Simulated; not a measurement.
Species: C$_{4}$H$_{10}$N (charge 0, doublet). It need not be the lowest isomer of its formula. 
Geometry from a B3LYP-D3(BJ)/def2-TZVP optimisation:
```
N
C 1 1.4357
H 2 1.1029 1 109.43
H 2 1.1029 3 104.98 1 -117.36
C 1 1.4357 2 113.18 3 -57.27
H 5 1.1029 1 109.43 2 -57.27
H 5 1.1029 6 104.98 1 -117.36
C 5 1.5210 6 110.35 7 -118.89
H 8 1.0907 5 110.48 6 -62.54
H 8 1.0907 9 107.92 5 120.88
H 8 1.0917 9 108.48 10 117.34
C 2 1.5210 3 110.35 4 -118.89
H 12 1.0907 2 110.48 3 -62.54
H 12 1.0907 13 107.92 2 120.88
H 12 1.0917 13 108.48 14 117.34
```
Charge 0, spin multiplicity 2.

Parts of the frozen-core correlation energy in cc-pwCVTZ (hartree). Frozen orbitals: 5; correlated occupied orbitals by spin: 16 and 15; virtual: 334 and 335. UHF or UKS for open shells. No spin-orbit coupling. Non-relativistic.

| term | value |
|---|---|
| reference (HF) | -211.78058 |
| MP2 opposite-spin | -0.68989 |
| MP2 same-spin | -0.19703 |
| CCSD correlation | -0.94583 |
| (T) | -0.03696 |
| T1 diagnostic | 0.012 |
| largest doubles amplitude | 0.018 |
| <S^2> of the reference | 0.763 |
